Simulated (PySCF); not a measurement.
A GIAO shielding run with PySCF (density fitting, non-relativistic, gas phase) on `Cl/C=C/C[SiH2]c1cccs1`, C7H9ClSSi:

```
$ OMP_NUM_THREADS=1 python probes_run.py task.json out

{"job": {"kind": "nmr", "xc": "PBE0", "basis": "pcSseg-1"}, "charge": 0, "multiplicity": 1}
Cl    -1.998845     2.442344    -1.502827
C     -1.572354     0.778405    -1.359981
C     -2.119111    -0.025233    -0.462686
C     -1.706909    -1.439901    -0.278389
Si    -0.409031    -1.540037     1.135011
C      0.967578    -0.375463     0.629182
C      1.183866     0.916950     1.010643
C      2.257449     1.538772     0.339562
C      2.853705     0.711821    -0.556655
S      2.114046    -0.836826    -0.591951
H     -0.819099     0.465702    -2.066015
H     -2.864125     0.357048     0.220148
H     -2.572450    -2.054987    -0.039940
H     -1.261672    -1.823901    -1.195964
H     -0.982656    -1.065735     2.396370
H      0.082064    -2.915289     1.248205
H      0.584524     1.409086     1.755991
H      2.567559     2.553747     0.513916
H      3.685657     0.912747    -1.202083
```

Hardware: 1 thread of an Intel Xeon, shared host. The job also computes population analyses, field gradients, ring-centre shieldings.

Task: How large is the calculation?

Result: 98 electrons, 236 basis functions and 1290 auxiliary functions.

Task: How long does it take, and how much memory does it need?

Result: 61 s of wall time, with 15 SCF cycles and 5 response iterations; peak memory 1 GiB. Times on a shared host scatter by some tens of per cent.
